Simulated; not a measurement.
**Ligand exchange: C4H10 + ICl → C3H7I + CH3Cl**

Gas-phase species: C4H10 (isobutane) `CC(C)C`, singlet; ICl (iodine monochloride), singlet; C3H7I (2-iodopropane) `CC(C)I`, singlet; CH3Cl `CCl`, singlet. The partners trade CH3 for I: C–CH3 and Cl–I bonds give way to C–I and Cl–CH3.

Shapes, held fixed at every level: PBE0-D4/def2-TZVP. Programs: an electronic-structure code. The zero-point and thermal change to 298 K, harmonic and unscaled (PBE0-D4/def2-TZVP), is -1.9 kJ/mol.

Q: Estimate the reaction enthalpy at 298 K.

A: From tabulated heats of formation (Active Thermochemical Tables, CRC Handbook of Chemistry and Physics), ΔH(298 K) = -5.0 kJ/mol. Nearest: CCSD/def2-SVP (-4.2); farthest: MP2/def2-TZVPP (-25.3). 4 of 7 levels lie within 10 kJ/mol. The heats of C3H7I (2-iodopropane) come from older tables and can be uncertain by 10 kJ/mol or more. For atoms past krypton def2 sets carry core potentials with scalar relativity. Outer-core shells of I are correlated, in sets that cover them unevenly.

```json
{"level": "HF/def2-TZVPP", "kind": "Hartree–Fock", "ΔH (kJ/mol)": "-12.7", "computed − measured": "-7.8"}
{"level": "PBE-D4/def2-TZVPP", "kind": "GGA", "ΔH (kJ/mol)": "-9.5", "computed − measured": "-4.6"}
{"level": "B2PLYP/def2-TZVPP", "kind": "double hybrid", "ΔH (kJ/mol)": "-14.0", "computed − measured": "-9.1"}
{"level": "MP2/def2-TZVPP", "kind": "perturbation theory", "ΔH (kJ/mol)": "-30.2", "computed − measured": "-25.3"}
{"level": "CCSD/def2-SVP", "kind": "coupled cluster or CI", "ΔH (kJ/mol)": "-9.2", "computed − measured": "-4.2"}
{"level": "CCSD/def2-TZVPP", "kind": "coupled cluster or CI", "ΔH (kJ/mol)": "-17.2", "computed − measured": "-12.3"}
{"level": "CCSD(T)/def2-TZVPP", "kind": "coupled cluster or CI", "ΔH (kJ/mol)": "-19.9", "computed − measured": "-15.0"}
```

Cost: 20 timed runs behind this (inputs of 2 to 14 atoms) took 0.45 s to 2.6 min of wall time each (median 2.6 s), on 2 to 4 threads of various AMD EPYC, Arm Neoverse and Intel Xeon processors (where recorded). For example: CCSD(T)/def2-SVP single point (4 runs), 0.45 to 5.5 s each; PBE-D4/def2-TZVPP single point (4 runs), 1 to 2 s each; CCSD(T)/def2-TZVPP single point (4 runs), 2.5 s to 2.6 min each; PBE0-D4/def2-TZVP vibrational analysis (4 runs), 7 s to 2 min each. This isn't a like-for-like benchmark. Some hosts were shared, so the times are rough. The program was a development build.
